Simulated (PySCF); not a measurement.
Calculation: PBE-D3(BJ)/def2-TZVP // BP86-D3(BJ)/def2-SVP in PySCF. Gas-phase values, no solvent. One relaxed conformer stands for a flexible species; it need not be the lowest. 

Reference species: [W(OH)(CH3)5] (neutral, multiplicity 1).

| Property | Value |
|---|---|
| LUMO | -2.85 eV |
| charge on the central atom (Mulliken) | 0.99 e |

Changed species: [W(OH)6] (0 of 6 OH replaced by CH3; the reference has 5 of 6 OH replaced by CH3).

Q: What does the change do to the LUMO and charge on the central atom (Mulliken)?

A: the LUMO falls by 0.62 eV, to -3.47 eV; the charge on the central atom (Mulliken) rises by 0.25 e, to 1.24 e.
